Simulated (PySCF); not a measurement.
# ²⁹Si shieldings along a series

GIAO PBE0/pcSseg-1 on GFN2-xTB geometries (PySCF 2.14.0 with density-fitted response routines, gas phase, non-relativistic):

| SMILES | Hirshfeld charge (e) of Si | σ(Si) (ppm) |
| --- | --- | --- |
| CC[C@@H](S)C[SiH2]O | 0.389 | 368.9 |
| N#CCCCC[SiH2]O | 0.404 | 364.4 |
| CC[C@@H](N)C[SiH2]O | 0.396 | 367.3 |
| O=CCCC[SiH2]O | 0.403 | 366.6 |
| CCCC[SiH2]O | 0.399 | 365.0 |
| CCC[C@@H](F)[SiH2]O | 0.397 | 372.5 |
| CCCC[SiH2]S | 0.321 | 378.2 |

Q: Fit σ(Si) as a line in the Hirshfeld charge of Si. How well does it hold?

A: σ = 424.7 − 143.8 x, with x in e; correlation -0.87, rms deviation 2.2 ppm, largest 5.0 ppm at `CCC[C@@H](F)[SiH2]O`. A charge says how many electrons sit at the atom, not how easily they circulate, so such a line holds only within like compounds.

Q: A further member, `CC[C@@H](O)C[SiH2]O`, has x = 0.394. What does the line predict, and what does the calculation give?

A: The line gives 368.0 ppm; the calculation 367.2 ppm, a difference of -0.8 ppm, within the usual scatter of the fit.

Timing: 8 timed runs behind this (PBE0/pcSseg-1 NMR shielding; inputs of 17 to 20 atoms) took 34 to 71 s of wall time each (median 54 s), on one thread of Arm Neoverse N1 or Arm Neoverse V2. The hosts were shared with other jobs.
